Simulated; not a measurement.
Neutral lutetium, 71 electrons, occupied as [Xe] 4f14 5d1 6s2. All-electron calculation, Dirac Kohn-Sham, PBEsol, spin-unpolarised, spherical densities, finite nucleus; open shells fill j = l - 1/2 first; Fermi nuclear charge, rms radius 5.37 fm. Program: a radial shooting solver on a logarithmic mesh with Libxc functionals.

Normalised radial functions P(r) = r R(r) (large component), r in bohr:

```
   r/bohr * 4f5/2, o 5d5/2 (the largest magnitude, 1.13, reaches the edge; | marks zero, & curves that meet)
 0.002979                             &
 0.004814                             &
  0.00778                             &
  0.01257                             &
  0.02032                             &
  0.03284                             *o
  0.05307                             |&
  0.08576                             | *o
   0.1397                             |  o   *
   0.2258                             o                *
   0.3649                        o    |                          *
   0.5897                          o  |                          *
   0.9529                             |      o          *
     1.54                             |       *    o
    2.489                             | *          o
    4.022                             *        o
      6.5                             *   o
     10.5                             *o
    16.98                             &
```

4f5/2: eigenvalue -10.321 eV, 0 radial nodes, <r> = 0.717 bohr, 90 % of the charge inside 1.23 bohr. 5d5/2 (empty): eigenvalue -1.573 eV, 2 radial nodes at r = 0.226, 0.691 bohr, <r> = 3.01 bohr, 90 % of the charge inside 5.14 bohr.

Cost: the run behind this took 0.17 s (wall time) on one thread (processor not recorded).
